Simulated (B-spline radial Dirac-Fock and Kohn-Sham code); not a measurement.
Radiative decay of the 3p3/2 hole in Cm³⁺

System: Cm³⁺, [Rn] 5f7.

These are calculated numbers from a B-spline atomic structure program; the model is independent-particle rates on relativistic LDA orbitals of the hole state (multipoles up to L = 3, Coulomb Auger matrix elements, transition energies from Dirac-Fock).

| line | multipole | energy (eV) | rate (s⁻¹) | share (%) |
| --- | --- | --- | --- | --- |
| M3-M4 | E1 | 619.8 | 2.67e+11 | 0.0971 |
| M3-M5 | E1 | 834.8 | 6.31e+12 | 2.29 |
| M3-N1 | E1 | 3155.3 | 4.29e+13 | 15.6 |
| M3-N2 | E2 | 3337.9 | 1.54e+11 | 0.0559 |
| M3-N3 | E2 | 3633.4 | 1.31e+11 | 0.0474 |
| M3-N4 | E1 | 3922.5 | 2.01e+13 | 7.30 |
| Mγ | E1 | 3976.1 | 1.49e+14 | 54.2 |
| M3-N6 | E2 | 4358.6 | 4.00e+11 | 0.145 |
| M3-N7 | E2 | 4372.5 | 2.38e+12 | 0.864 |
| M3-O1 | E1 | 4457.5 | 1.12e+13 | 4.08 |
| M3-O4 | E1 | 4717.6 | 4.62e+12 | 1.68 |
| M3-O5 | E1 | 4728.6 | 3.51e+13 | 12.7 |
| M3-P1 | E1 | 4792.3 | 2.35e+12 | 0.853 |
| M3-O7 | E2 | 4846.8 | 1.04e+11 | 0.0376 |

The listed lines hold 100.0 % of the radiative rate. The radiative width is 0.181 eV in the length form and 0.180 eV in the velocity form; the two differ because the transition energies are not eigenvalue differences of the potential that gave the orbitals.
